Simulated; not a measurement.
Results of a calculation; reference values are marked as such.
Ionisation of U, [Rn] 5f3 6d1 7s2, to U+, [Rn] 5f3 7s2, under several functionals. Non-relativistic Kohn-Sham, spin-polarised, spherical densities, point nucleus; open shells are filled with parallel spins first (spin-orbit coupling, left out, can overturn this in heavy ions); a radial shooting solver on a logarithmic mesh with Libxc functionals.

functional         E(U) (hartree)  Exc (hartree)  IE (eV)  -e(HOMO) (eV)  <r> HOMO (bohr)  IE error (eV)
PBEsol                -25663.2601      -429.9140    7.387          3.247            4.784         +1.193
XLYP                  -25670.4818      -437.1814    7.144          3.130            4.786         +0.949
AM05                  -25658.6286      -425.2575    7.349          3.175            4.820         +1.155
exchange-only B88     -25664.4420      -431.0923    6.575          2.571            5.006         +0.381
exchange-only LDA     -25648.7882      -415.3208    6.520          2.496            4.977         +0.326
SOGGA                 -25662.5590      -429.2091    7.315          3.164            4.805         +1.121

NIST Atomic Spectra Database: 6.194 eV (measured). Closest: exchange-only LDA. The Delta-SCF values span 0.87 eV, the total energies 21.69 hartree. The highest occupied level is 7s. Relativity is left out here, which matters for elements this heavy. Open shells are spherical and high-spin; term and fine-structure splittings are not resolved.

Timing: 12 timed runs behind this took 0.25 to 0.31 s of wall time each (median 0.28 s), on one thread (processor not recorded).
